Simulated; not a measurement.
`C[B]([GaH2])BF` + `B1CN1` → `[GaH2][N]1BC1` + `CBBF`  (cleavage of the Ga–B bond)

Computed with an electronic-structure code on PBE0-D4/def2-TZVP structures; ΔE is electronic, products minus reactants. CBS: MP2 limit from def2 TZ/QZ plus the TZ coupled-cluster correction, frozen cores. This one scheme is used for every species. DFT in def2-TZVPP. For Ga outer-core shells are correlated without core-valence functions, which leaves a few kJ/mol of doubt a bond. Scalar relativity is left out up to krypton. Each species was taken in one conformer, which may not be the lowest.

```json
{"species": "`C[B]([GaH2])BF`", "revPBE-D4 energy (Eh)": "-2116.00511"}
{"species": "`B1CN1`", "revPBE-D4 energy (Eh)": "-120.10297"}
{"species": "`[GaH2][N]1BC1`", "revPBE-D4 energy (Eh)": "-2045.43113"}
{"species": "`CBBF`", "revPBE-D4 energy (Eh)": "-190.69827"}
```

(1) Work out ΔE.

Largest T1 diagnostic among the species: 0.014.

## Answers

(1) ΔE = (-2045.43113) + (-190.69827) − (-2116.00511) − (-120.10297) = -0.02132 Eh = -56.0 kJ/mol. CCSD(T)/CBS gives -72.6 kJ/mol.

Leaving LDA and LC-ωPBE aside and taking each functional with its dispersion term where it has one, the values, not all of them listed here, spread over 24.9 kJ/mol, from BHLYP-D4 to PBE-D4. LDA lies +5.6 kJ/mol from PBE without D4. From BLYP to BHLYP (50 % exact exchange), in def2-TZVPP and without D4, ΔE moves by −13.0 kJ/mol.

Wall times of runs on species here (7 to 11 atoms): revPBE-D4/def2-TZVPP single point (4 runs), 0.86 to 2.9 s each; LC-wPBE/def2-TZVPP single point (4 runs), 1 to 3.9 s each; PBE0-D4/def2-TZVP relaxation (4 runs), 7 s to 1.7 min each; PBE0-D4/def2-TZVP vibrational analysis (4 runs), 29 s to 3.1 min each. They ran on 2 to 4 threads of various Arm Neoverse and Intel Xeon processors. The hosts were shared, and the program was a development build.
